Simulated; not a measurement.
Series SnEt3X: r2SCAN-D4/def2-TZVP single points on relaxed structures, gas phase. Core potentials for Sn, no spin–orbit coupling. Binding counts from free atoms in the multiplicity of their measured ground term, without zero-point energy. A dash marks a value that wasn't run or was left out as unsound. The structures are stationary points that may keep the symmetry of their start. Remarks come from the PBE and PBE0 runs and from stability tests at other levels; not every state was tested. HOMO above LUMO (over both spins in singlets and doublets, within one spin in higher multiplets; at PBE or PBE0), or a gap under 0.15 eV within one spin, warns that the state may not be the lowest or that an electron is smeared out.

```json
{"species": "SnEt3F (C6H15FSn)", "atoms": "23", "state": "singlet", "geometry": "PBE0-D4/def2-SVP", "HOMO (eV)": "-6.44", "LUMO (eV)": "-0.24", "gap (eV)": "6.21", "vertical triplet (eV)": "5.60", "binding per atom (eV)": "3.93", "point group (within 0.1 Å)": "–", "remarks": "gap within one spin near zero at PBE or PBE0 (triplet), HOMO above LUMO (triplet)"}
{"species": "SnEt3Br (C6H15BrSn)", "atoms": "23", "state": "singlet", "geometry": "PBE-D4/def2-SVP", "HOMO (eV)": "-6.38", "LUMO (eV)": "-0.87", "gap (eV)": "5.51", "vertical triplet (eV)": "5.08", "binding per atom (eV)": "3.86", "point group (within 0.1 Å)": "–", "remarks": "gap within one spin near zero at PBE or PBE0 (triplet), HOMO above LUMO (triplet)"}
{"species": "SnEt3(NHMe) (C7H19NSn)", "atoms": "28", "state": "singlet", "geometry": "r2SCAN-D4/def2-SVP", "HOMO (eV)": "-4.89", "LUMO (eV)": "0.01", "gap (eV)": "4.90", "vertical triplet (eV)": "4.54", "binding per atom (eV)": "3.87", "point group (within 0.1 Å)": "–", "remarks": "–"}
{"species": "SnEt3(NMe2) (C8H21NSn)", "atoms": "31", "state": "singlet", "geometry": "r2SCAN-D4/def2-SVP", "HOMO (eV)": "-4.50", "LUMO (eV)": "-0.02", "gap (eV)": "4.48", "vertical triplet (eV)": "4.37", "binding per atom (eV)": "3.90", "point group (within 0.1 Å)": "–", "remarks": "–"}
{"species": "SnEt3(SiMe3) (C9H24SiSn)", "atoms": "35", "state": "singlet", "geometry": "PBE-D4/def2-SVP", "HOMO (eV)": "-5.70", "LUMO (eV)": "-0.04", "gap (eV)": "5.66", "vertical triplet (eV)": "–", "binding per atom (eV)": "3.92", "point group (within 0.1 Å)": "–", "remarks": "gap within one spin near zero at PBE or PBE0 (triplet)"}
{"species": "SnEt3(OSiMe3) (C9H24OSiSn)", "atoms": "36", "state": "singlet", "geometry": "PBE-D4/def2-SVP", "HOMO (eV)": "-6.05", "LUMO (eV)": "-0.37", "gap (eV)": "5.68", "vertical triplet (eV)": "–", "binding per atom (eV)": "3.99", "point group (within 0.1 Å)": "–", "remarks": "gap within one spin near zero at PBE or PBE0 (triplet), HOMO above LUMO (triplet)"}
```

The gap (eV) runs from 4.48 (SnEt3(NMe2)) to 6.21 (SnEt3F). The vertical triplet (eV) runs from 4.37 (SnEt3(NMe2)) to 5.60 (SnEt3F).

Wall time of the runs, where recorded: PBE0-D4/def2-TZVP single point (6 runs, 23 to 36 atoms), 2.3 to 48 s each on 2 to 4 threads, plus one NVIDIA H100 GPU for one of the runs; PBE-D4/def2-SVP relaxation (3 runs, 23 to 36 atoms), 7 to 81 s each on 4 threads; r2SCAN-D4/def2-TZVP single point (10 runs, 23 to 36 atoms), 4 to 70 s each on 2 to 4 threads, plus one NVIDIA H100 GPU for 2 of the runs; PBE0-D4/def2-SVP relaxation (23 atoms), 28 s on 4 threads; r2SCAN-D4/def2-SVP relaxation (2 runs, 28 to 31 atoms), 15 to 99 s each on 2 to 4 threads, plus one NVIDIA H100 GPU for one of the runs. They ran on 2 to 4 threads of various AMD EPYC, Arm Neoverse and Intel Xeon processors, plus one NVIDIA H100 GPU for 4 of the runs. Each time covers all that its run computed. The hosts and some GPUs were shared, so the times are rough. The program was a development build.
